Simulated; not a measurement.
Values are calculated unless marked as measured or tabulated.
Fr XXI, 67 electrons, occupied as [Kr] 4d10 4f14 5s2 5p5.

Code: a radial shooting solver on a logarithmic mesh with Libxc functionals. Model: scalar-relativistic Kohn-Sham, PBEsol, spin-polarised, spherical densities, finite nucleus; open shells are filled with parallel spins first (spin-orbit coupling, left out, can overturn this in heavy ions); Fermi nuclear charge, rms radius 5.6951 fm.

Energy parts (eV):
total: -655744.09
kinetic: 754788.54
electron-nucleus: -1616527.51
Hartree: 217000.65
exchange-correlation: -11005.77

Orbitals (lengths in bohr, moments of r in powers of bohr; <r^-3> diverges for s and p1/2; r(90%) holds 90 % of the orbital's charge):
orbital  occ.  eigenvalue (eV)  <1/r>      <r^2>  <r^-3>  r(90%)
1s up       1        -101735.8  111.3  0.0003058       -  0.0273
1s down     1        -101735.5  111.3  0.0003058       -  0.0273
2s up       1        -18987.82  26.20   0.004601       -  0.0970
2s down     1        -18987.68  26.20   0.004601       -  0.0970
2p up       3        -16132.13  22.50   0.004005   37580  0.0934
2p down     3        -16131.91  22.50   0.004005   37580  0.0934
3s up       1        -5019.226  9.701    0.02947       -   0.235
3s down     1        -5019.057  9.701    0.02947       -   0.235
3p up       3        -4213.687  8.645    0.03098    8933   0.244
3p down     3        -4213.499  8.645    0.03098    8932   0.244
3d up       5        -3453.285  8.072    0.02569    1042   0.229
3d down     5        -3453.103  8.072    0.02569    1042   0.229
4s up       1        -1543.882  4.224     0.1374       -   0.499
4s down     1        -1543.592  4.224     0.1374       -   0.499
4p up       3        -1278.847  3.768     0.1581    2297   0.539
4p down     3        -1278.535  3.768     0.1580    2297   0.539
4d up       5        -991.5496  3.410     0.1729   242.3   0.574
4d down     5        -991.1884  3.411     0.1727   242.4   0.574
4f up       7        -679.6587  3.070     0.1762   53.02   0.603
4f down     7        -679.2408  3.072     0.1758   53.09   0.602
5s up       1        -629.4319  1.969     0.5577       -   0.990
5s down     1        -627.6620  1.971     0.5572       -   0.990
5p up       3        -541.3170  1.764     0.6654   615.2    1.08
5p down     2        -539.4416  1.765     0.6655   616.0    1.08

The highest occupied level is 5p down at -539.44 eV. Spin moment in Bohr magnetons: 1. The spin density at the nucleus is -16.07 e/bohr^3 (1s -6.53, 2s 1.78, 3s 2.10, 4s 0.75, 5s -14.17).

Run time: the calculation behind this needed 0.27 s (wall time) on one thread (processor not recorded).
